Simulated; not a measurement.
Species: Mg phthalocyanine, charge 0, multiplicity 1, gas phase. Level: B3LYP-D3(BJ)/def2-SVP // PBE-D3(BJ)/def2-SVP. B3LYP has the VWN-RPA correlation part, as in Gaussian. The geometry has D4h symmetry (within 0.05 Å) and had no frequency check at the DFT level, so a distortion to lower symmetry isn't ruled out. 1 Ha = 27.2114 eV.

```tsv
state (all at the geometry of the parent)	total energy (Ha)
parent, N electrons	-1866.28185
N − 1 electrons	-1866.05298
N + 1 electrons	-1866.35330
```

Problem. Work out the vertical ionisation energy, the vertical electron affinity, and from them the chemical potential μ = −(IE + EA)/2, the hardness η = IE − EA and the electrophilicity μ²/(2η).

Solution. IE = E(N − 1) − E(N) = 0.22887 Ha = 6.23 eV. EA = E(N) − E(N + 1) = 0.07145 Ha = 1.94 eV. Both are measured against an electron at rest far away. Fundamental gap IE − EA = 4.29 eV. The basis has no diffuse functions, which puts the anion too high, so the affinity is too small and the gap too large. μ = −(6.23 + 1.94)/2 = -4.08 eV. η = 4.29 eV. μ²/(2η) = 1.94 eV.
